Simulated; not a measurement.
Basis sets compared for B(OEt)3 (C₆H₁₅BO₃). Charge 0, multiplicity 1. Geometry PBE-D4/def2-SVP. The program on 2 threads of AMD EPYC 7R13 on a shared host and a share (18 GiB) of an NVIDIA H100 80GB HBM3; times are rough, and most runs start from earlier orbitals.

```xyz
25

B     0.383   -0.621   -0.197
O    -0.387    0.119    0.685
C    -0.109    1.421    1.177
C     1.211    1.487    1.934
H    -0.127    2.173    0.355
H    -0.949    1.684    1.855
H     1.374    2.502    2.352
H     1.216    0.763    2.774
H     2.068    1.246    1.272
O     1.307   -0.153   -1.104
C     1.350    1.143   -1.677
C     0.081    1.487   -2.447
H     1.560    1.920   -0.905
H     2.222    1.151   -2.365
H     0.172    2.484   -2.927
H    -0.109    0.735   -3.240
H    -0.805    1.508   -1.779
O     0.230   -1.986   -0.187
C    -0.601   -2.631    0.772
C    -2.060   -2.655    0.335
H    -0.212   -3.667    0.881
H    -0.510   -2.129    1.762
H    -2.674   -3.230    1.059
H    -2.466   -1.625    0.279
H    -2.163   -3.130   -0.662
```

Binding counts from free atoms (B doublet, O triplet, C triplet, H doublet) in the same basis, without a counterpoise term.

```csv
level,functions,energy (Eh),HOMO (eV),LUMO (eV),binding per atom (eV),wall time
HF/STO-3G,65,-479.2518,-8.72,10.30,3.81,6 s
HF/6-31G,120,-485.1340,-11.52,5.63,2.97,7 s
PBE-D4/def2-SVP,215,-487.3685,-6.15,0.65,4.41,8 s
PBE0-D4/def2-SVP,215,-487.4206,-7.74,1.51,4.34,6.5 s
```

(1) Estimate the rows for HF/def2-TZVP, PBE-D4/def2-TZVP, PBE0-D4/def2-TZVP (with forces).

Answers

(1) 
```
                          level  functions  energy (Eh)  HOMO (eV)  LUMO (eV)  binding per atom (eV)  wall time
                   HF/def2-TZVP        400    -485.5392     -11.69       3.52                   3.17       11 s
               PBE-D4/def2-TZVP        400    -487.9133      -6.31       0.15                   4.36      8.5 s
PBE0-D4/def2-TZVP (with forces)        400    -487.9582      -7.84       0.95                   4.28        9 s
```
